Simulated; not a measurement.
Computed with PBE-D3(BJ)/def2-SVP run with an electronic-structure code. Isolated molecules, 0 K electronic values unless said otherwise. One relaxed conformer stands for a flexible species; it need not be the lowest.

Reference species: (HSiO1.5)8 cube (neutral, multiplicity 1).

The HOMO–LUMO gap is 6.83 eV and the LUMO comes out as -0.38 eV. The vertical ionisation energy (Delta-SCF) comes out as 9.25 eV and the HOMO is -7.20 eV.

After one change: the HOMO–LUMO gap drops to 6.26 eV; the LUMO drops by 0.53 eV; the vertical ionisation energy (Delta-SCF) drops by 0.28 eV; the HOMO increases by 0.03 eV.

Q: What was changed between the two runs? The new species is one of these.
(A) (C2H5SiO1.5)8 cube
(B) (OHSiO1.5)8 cube
(C) (SiH3SiO1.5)8 cube
(D) (CF3SiO1.5)8 cube

A: B, (OHSiO1.5)8 cube
